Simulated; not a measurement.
`CO[Si](F)(Cl)Cl` → `[CH3]`• + `[O][Si](F)(Cl)Cl`•  (homolysis of the C–O bond)

Isolated molecules relaxed with PBE0-D4/def2-TZVP; ΔE leaves out vibrations. CCSD(T)/CBS adds triple-zeta CCSD(T) − MP2 to the extrapolated MP2 energy (def2 sets, frozen cores). This one scheme is used for every species. DFT in def2-TZVPP. No spin–orbit coupling; open shells (•) take unrestricted orbitals. Each species was taken in one conformer, which may not be the lowest.

`CO[Si](F)(Cl)Cl`:

Z-matrix (Å, degrees):
```
C
O 1 1.418
H 1 1.093 2 110.8
H 1 1.093 2 110.9 3 -121.6
H 1 1.089 2 107.5 3 119.2
Si 2 1.604 1 126.7 3 66.4
Cl 6 2.012 2 108.1 1 175.2
F 6 1.581 2 111.1 1 -65.7
Cl 6 2.028 2 111.5 1 52.9
```

`[CH3]`•:

```xyz
4

C     0.000    0.000    0.000
H    -1.022   -0.116    0.329
H     0.343    0.955   -0.371
H     0.679   -0.839    0.042
```

`[O][Si](F)(Cl)Cl`•:

Z-matrix (Å, degrees):
```
Si
O 1 1.643
Cl 1 2.012 2 105.6
Cl 1 2.011 2 107.2 3 -122.8
F 1 1.574 2 113.3 3 118.3
```

```csv
level,ΔE (eV)
PBE,4.32
revPBE,4.02
r2SCAN,4.13
HF/CBS(def2),2.86
```

Problem. What does CCSD(T)/CBS give? (An estimate is asked.)

Solution. The program gave: +4.59 eV. The listed levels differ from it by -0.27, -0.57, -0.46, -1.73 eV.

Largest T1 diagnostic among the species: 0.013.

The D4 term adds +0.13 eV with B3LYP and +0.07 eV with PBE0; it sums over pairs of atoms, weighted by their polarisabilities, and B3LYP, whose exchange is more repulsive, gets the larger term. From BLYP to BHLYP (50 % exact exchange), in def2-TZVPP and without D4, ΔE moves by +0.03 eV. Leaving LDA and LC-ωPBE aside and taking each functional with its dispersion term where it has one, the values, not all of them listed here, spread over 0.39 eV, from r2SCAN0-D4 to ωB97X-V. LDA lies +0.96 eV from PBE without D4, its usual overbinding.

B3LYP here is the variant with VWN-RPA as its local correlation; programs differ in this.

CCSD(T)/CBS has its own doubt, a few kJ/mol and more with outer-core shells, so smaller differences from it don't rank the levels.

Wall-clock times of runs on species here (4 to 9 atoms): PBE0-D4/def2-TZVPP single point (3 runs), 0.35 to 9 s each; r2SCAN0-D4/def2-TZVPP single point (3 runs), 0.85 to 16 s each; wB97X-V/def2-TZVPP single point (3 runs), 1.1 to 20 s each; PBE0-D4/def2-TZVP relaxation (3 runs), 1.4 to 66 s each; CCSD(T)/def2-TZVPP single point (3 runs), 1.1 s to 2.5 min each; PBE0-D4/def2-TZVP vibrational analysis (3 runs), 3.1 s to 1.7 min each. They ran on 2 to 4 threads of Arm Neoverse V2 (where recorded). Some hosts were shared, so the times are rough. The program was a development build.
